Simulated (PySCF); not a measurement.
An unknown gives this computed stick spectrum. Level of theory: PySCF, TDDFT PBE0/def2-SVPD, vertical, gas phase, core orbitals frozen in the response. Geometries: GFN2-xTB, one conformer each.

```json
{"state": "S1", "E (eV)": "4.04", "f": "0.162"}
{"state": "S2", "E (eV)": "4.11", "f": "0.0004"}
{"state": "S3", "E (eV)": "5.35", "f": "0.0006"}
{"state": "S4", "E (eV)": "5.50", "f": "0.013"}
{"state": "S5", "E (eV)": "5.84", "f": "0.0032"}
{"state": "S6", "E (eV)": "6.08", "f": "0.038"}
```

Triplets computed (Tamm–Dancoff): 2.34, 3.84 eV.

Problem. Which structure fits? All have the formula C6H8O2Si.
A. `OC1=CC=C(O[SiH3])C=C1`
B. `C#CCC(=O)O[SiH2]C=C`
C. `OC1=CC=CC=C1O[SiH3]`
D. `C1=CC=C([SiH2]1)C(OC)=O`

Solution. D. Its S1, at 4.04 eV, is the lowest among the candidates; the nearest of the others has S1 at 4.79 eV. S1 is HOMO→LUMO (98%). Löwdin shares by element: HOMO carbon 80% or more (atoms not listed hold the other 20%); LUMO carbon 67% or more (atoms not listed hold the other 33%). At the same level the other candidates give, for their lowest levels:
- `C#CCC(=O)O[SiH2]C=C`: 5.63 eV (f 0.015); 6.25 eV (f 0.003); 6.41 eV (f 0.004); 6.58 eV (f 0.002); 6.65 eV (f 0.017); T1 4.23 eV; HOMO -7.86, LUMO -0.71 eV
- `Oc1ccc(O[SiH3])cc1`: 4.79 eV (f 0.050); 5.41 eV (f 0.000); 5.58 eV (f 0.000); 5.76 eV (f 0.171); 6.05 eV (f 0.002); T1 3.76 eV; HOMO -6.15, LUMO -0.43 eV
- `Oc1ccccc1O[SiH3]`: 5.11 eV (f 0.055); 5.24 eV (f 0.000); 5.83 eV (f 0.060); 6.08 eV (f 0.000); 6.12 eV (f 0.000); T1 3.99 eV; HOMO -6.37, LUMO -0.19 eV

Shape of the structure used: `[CH3:1][O:2][C:3](=[O:4])[C:5]1=[CH:6][CH:7]=[CH:8][SiH2:9]1`: C1–O2–C3–O4 0°, O2–C3–C5–C6 180°.

Timing: 4 timed runs behind this (TDDFT PBE0/def2-SVPD; inputs of 17 atoms) took 36 s to 2 min of wall time each, on one thread of various Arm Neoverse and Intel Xeon processors (where recorded). Some hosts were shared with other jobs, which can slow a run.
